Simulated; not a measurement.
The numbers below are computed, except where a source is named.
The hassium ion Hs2+, configuration [Hg] 5f14 6p5 6d5 7s1 6f1 (not the ground configuration).

Code: a radial shooting solver on a logarithmic mesh with Libxc functionals. Model: scalar-relativistic Kohn-Sham, PBEsol, spin-polarised, spherical densities, finite nucleus; open shells are filled with parallel spins first (spin-orbit coupling, left out, can overturn this in heavy ions); Fermi nuclear charge, rms radius 5.97 fm (estimated from 0.836 A^(1/3) + 0.57 fm).

Energy parts (eV):
total: -1156823.75
kinetic: 1485489.66
electron-nucleus: -3039617.51
Hartree: 414343.88
exchange-correlation: -17039.77

Orbitals (lengths in bohr, moments of r in powers of bohr; <r^-3> diverges for s and p1/2; r(90%) holds 90 % of the orbital's charge):
orbital	occ.	eigenvalue (eV)	r(90%)	<r^4>	<r^-3>
1s up	1	-174099.7	0.0199	7.850e-08	-
1s down	1	-174099.6	0.0199	7.850e-08	-
2s up	1	-34834.81	0.0696	9.801e-06	-
2s down	1	-34834.59	0.0696	9.801e-06	-
2p up	3	-26853.20	0.0717	0.00001108	97400
2p down	3	-26852.97	0.0717	0.00001108	97400
3s up	1	-9254.980	0.169	0.0003469	-
3s down	1	-9254.860	0.169	0.0003469	-
3p up	3	-7112.918	0.185	0.0004875	25220
3p down	3	-7112.796	0.185	0.0004875	25220
3d up	5	-5707.098	0.175	0.0003891	2337
3d down	5	-5706.928	0.175	0.0003891	2337
4s up	1	-2602.395	0.350	0.006537	-
4s down	1	-2602.179	0.350	0.006536	-
4p up	3	-1908.008	0.392	0.01020	7197
4p down	3	-1907.798	0.392	0.01019	7197
4d up	5	-1372.621	0.413	0.01242	625.4
4d down	5	-1372.381	0.413	0.01241	625.5
4f up	7	-860.1025	0.408	0.01163	146.4
4f down	7	-859.8750	0.408	0.01163	146.4
5s up	1	-666.1681	0.685	0.09790	-
5s down	1	-665.6876	0.685	0.09791	-
5p up	3	-437.5498	0.793	0.1748	1994
5p down	3	-437.1116	0.793	0.1746	1993
5d up	5	-246.4034	0.920	0.3123	150.2
5d down	5	-245.9013	0.918	0.3096	150.3
6s up	1	-133.1562	1.44	1.918	-
6s down	1	-130.9227	1.43	1.848	-
6p up	3	-75.2558	1.82	4.811	362.5
6p down	2	-71.5542	1.80	4.600	378.1
5f up	7	-71.2479	1.22	0.9907	23.40
5f down	7	-70.1406	1.20	0.9276	23.80
6d up	5	-30.4337	2.62	20.28	16.46
7s up	1	-29.2530	3.33	53.77	-
6d down	0	-25.6238	2.64	20.77	16.91
7s down	0	-24.7408	3.37	55.71	-
7p up	0	-17.5052	4.47	172.3	55.73
7d up	0	-8.8295	6.98	1013	2.109
6f up	1	-6.8181	6.98	965.8	0.3570

The highest occupied level is 6f up at -6.818 eV. The configuration is held as typed, so some empty levels lie below it. The spin density at the nucleus is 1319 e/bohr^3 (1s -5, 2s -7, 3s 7, 4s 7, 5s 5, 6s -227, 7s 1540). The electron density at the nucleus is 2.816e+07 e/bohr^3 (large components only). Summed over all electrons, <r^2> = 80.11 bohr^2, which gives a Langevin (diamagnetic) susceptibility term of -63.4 x 10^-6 cm^3/mol. The density falls to 0.001 e/bohr^3 at r = 4.49 bohr.

Run time: the run behind this took 0.42 s (wall time) on one thread (processor not recorded).
